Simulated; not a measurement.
Results of a calculation; reference values are marked as such.
Removal energies from the californium ion Cf8+, [Rn] 5f4, by Delta-SCF beside the eigenvalue of the level emptied. Code: a radial shooting solver on a logarithmic mesh with Libxc functionals. Model: scalar-relativistic Kohn-Sham, PBEsol, spin-polarised, spherical densities, finite nucleus; Fermi nuclear charge, rms radius of each element as measured or else 0.836 A^(1/3) + 0.57 fm. Open shells are filled with parallel spins first.

removed from         final configuration  Delta-SCF (eV)  -eigenvalue (eV)
6p                          [Hg] 5f4 6p5          136.17            128.72
5f                              [Rn] 5f3          136.54            126.08
6s            [Xe] 4f14 5d10 5f4 6s1 6p6          177.24            168.73
5d             [Xe] 4f14 5d9 5f4 6s2 6p6          265.16            253.36

Time and hardware: 5 timed runs behind this took 0.26 to 0.29 s of wall time each (median 0.28 s), on one thread (processor not recorded).
